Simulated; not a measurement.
C₁₀H₁₂RuSi⁻, that is RuCp(C5H4SiH3) with one electron more. Total charge -1; doublet. Geometry r2SCAN-D4/def2-SVP, that of the neutral singlet; atoms count from 1.

```xyz
24

Ru    0.3276    0.2807   -0.2834
C     2.4169    0.8820   -0.1823
C     2.1509   -0.0782    0.8522
C     1.1513    0.4748    1.7226
C     0.7983    1.7758    1.2266
C     1.5812    2.0276    0.0490
H     3.1350    0.7662   -0.9954
H     2.6310   -1.0514    0.9638
H     0.7390   -0.0057    2.6115
H     0.0724    2.4565    1.6736
H     1.5540    2.9344   -0.5570
C    -1.4492   -0.9701   -0.2928
Si   -2.0839   -1.6978    1.3008
C    -1.7672    0.3326   -0.8354
C    -0.9745    0.5482   -2.0109
C    -0.1558   -0.6124   -2.2119
C    -0.4437   -1.5442   -1.1604
H    -1.0359   -2.5808    1.8971
H    -3.3186   -2.5225    1.1005
H    -2.4157   -0.5988    2.2574
H    -2.4920    1.0350   -0.4209
H    -0.9946    1.4364   -2.6433
H     0.5561   -0.7629   -3.0241
H     0.0175   -2.5254   -1.0374
```

In the def2 sets Ru takes a core potential; there is no spin–orbit coupling. Single mean-field runs in def2-TZVP are fitted with def2-universal-jkfit. The highest occupied level of the charge -1 doublet lies above zero (up to 2.65 eV). By energy differences it is unbound by 1.35 eV (vertical, against the charge 0 singlet, at PBE0-D4/def2-TZVP) and held by the finite basis.

Question: Estimate the Mulliken populations from the PBE0/def2-TZVP orbitals of the program.

Answer: 
```json
{"atom": "Ru1", "charge (e)": "0.66", "spin (α − β)": "0.58", "d electrons": "6.65"}
{"atom": "C2", "charge (e)": "-0.24", "spin (α − β)": "0.05", "d electrons": "–"}
{"atom": "C3", "charge (e)": "-0.22", "spin (α − β)": "-0.02", "d electrons": "–"}
{"atom": "C4", "charge (e)": "-0.26", "spin (α − β)": "0.13", "d electrons": "–"}
{"atom": "C5", "charge (e)": "-0.22", "spin (α − β)": "-0.02", "d electrons": "–"}
{"atom": "C6", "charge (e)": "-0.24", "spin (α − β)": "0.05", "d electrons": "–"}
{"atom": "H7", "charge (e)": "0.07", "spin (α − β)": "0.00", "d electrons": "–"}
{"atom": "H8", "charge (e)": "0.08", "spin (α − β)": "0.00", "d electrons": "–"}
{"atom": "H9", "charge (e)": "0.09", "spin (α − β)": "-0.01", "d electrons": "–"}
{"atom": "H10", "charge (e)": "0.08", "spin (α − β)": "0.00", "d electrons": "–"}
{"atom": "H11", "charge (e)": "0.07", "spin (α − β)": "0.00", "d electrons": "–"}
{"atom": "C12", "charge (e)": "0.06", "spin (α − β)": "0.11", "d electrons": "–"}
{"atom": "Si13", "charge (e)": "0.05", "spin (α − β)": "0.08", "d electrons": "–"}
{"atom": "C14", "charge (e)": "-0.29", "spin (α − β)": "-0.03", "d electrons": "–"}
{"atom": "C15", "charge (e)": "-0.22", "spin (α − β)": "0.03", "d electrons": "–"}
{"atom": "C16", "charge (e)": "-0.22", "spin (α − β)": "0.03", "d electrons": "–"}
{"atom": "C17", "charge (e)": "-0.29", "spin (α − β)": "-0.03", "d electrons": "–"}
{"atom": "H18", "charge (e)": "-0.07", "spin (α − β)": "0.01", "d electrons": "–"}
{"atom": "H19", "charge (e)": "-0.09", "spin (α − β)": "0.00", "d electrons": "–"}
{"atom": "H20", "charge (e)": "-0.07", "spin (α − β)": "0.01", "d electrons": "–"}
{"atom": "H21", "charge (e)": "0.07", "spin (α − β)": "0.01", "d electrons": "–"}
{"atom": "H22", "charge (e)": "0.07", "spin (α − β)": "0.00", "d electrons": "–"}
{"atom": "H23", "charge (e)": "0.07", "spin (α − β)": "0.00", "d electrons": "–"}
{"atom": "H24", "charge (e)": "0.07", "spin (α − β)": "0.01", "d electrons": "–"}
```
Mulliken values depend strongly on the basis.

Question: Where does the spin sit?

Answer: Summed by element: Ru 0.58, C 0.31, H 0.03, Si 0.08, of 1 unpaired in all. Largest on single atoms: Ru1 0.58, C4 0.13, C12 0.11.

Question: And the Mayer bond orders between heavy atoms (over 0.3)?

Answer: Ru1–C2 0.35 (2.18 Å); Ru1–C3 0.43 (2.18 Å); Ru1–C5 0.43 (2.18 Å); Ru1–C6 0.35 (2.18 Å); Ru1–C14 0.47 (2.17 Å); Ru1–C15 0.38 (2.18 Å); Ru1–C16 0.38 (2.18 Å); Ru1–C17 0.47 (2.17 Å); C2–C3 1.21 (1.44 Å); C2–C6 1.32 (1.44 Å); C3–C4 1.27 (1.44 Å); C4–C5 1.28 (1.44 Å); C5–C6 1.20 (1.44 Å); C12–Si13 1.09 (1.86 Å); C12–C14 1.17 (1.45 Å); C12–C17 1.17 (1.45 Å); C14–C15 1.21 (1.43 Å); C15–C16 1.28 (1.43 Å); C16–C17 1.21 (1.43 Å).
